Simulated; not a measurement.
Cd IV, configuration [Ar] 3d10 4s1.5 4p6 4d9 5d0.5 (fractional occupations, a model configuration).

Method: Dirac Kohn-Sham, PBE, spin-unpolarised, spherical densities, finite nucleus; open shells fill j = l - 1/2 first; Fermi nuclear charge, rms radius 4.6087 fm; computed with a radial shooting solver on a logarithmic mesh with Libxc functionals.

Energy parts (hartree):
total: -5591.18179
kinetic: 5862.69063
electron-nucleus: -13497.31993
Hartree: 2196.72707
exchange-correlation: -153.27956

Orbitals (lengths in bohr, moments of r in powers of bohr; r(max) is where P^2 peaks):
| orbital | occ. | eigenvalue (hartree) | <r> | r(max) |
|---|---|---|---|---|
| 1s1/2 | 2 | -975.7690 | 0.03040 | 0.01968 |
| 2s1/2 | 2 | -146.1739 | 0.1313 | 0.1113 |
| 2p1/2 | 2 | -136.1931 | 0.1112 | 0.08597 |
| 2p3/2 | 4 | -129.1196 | 0.1164 | 0.09031 |
| 3s1/2 | 2 | -28.52744 | 0.3580 | 0.3240 |
| 3p1/2 | 2 | -24.52691 | 0.3493 | 0.3104 |
| 3p3/2 | 4 | -23.26312 | 0.3603 | 0.3204 |
| 3d3/2 | 4 | -16.18368 | 0.3325 | 0.2641 |
| 3d5/2 | 6 | -15.92683 | 0.3360 | 0.2670 |
| 4s1/2 | 1.5 | -5.40444 | 0.8723 | 0.7935 |
| 4p1/2 | 2 | -4.10991 | 0.9265 | 0.8253 |
| 4p3/2 | 4 | -3.88968 | 0.9551 | 0.8495 |
| 4d3/2 | 4 | -1.87732 | 1.163 | 0.9537 |
| 4d5/2 | 5 | -1.84754 | 1.175 | 0.9631 |
| 5d3/2 | 0.5 | -0.58189 | 3.641 | 3.275 |
| 5d5/2 | 0 | -0.57880 | 3.662 | 3.299 |

The highest occupied level is 5d3/2 at -15.834 eV. The density falls to 0.001 e/bohr^3 at r = 3.73 bohr.

Time and hardware: the run behind this took 0.13 s on one thread (processor not recorded).
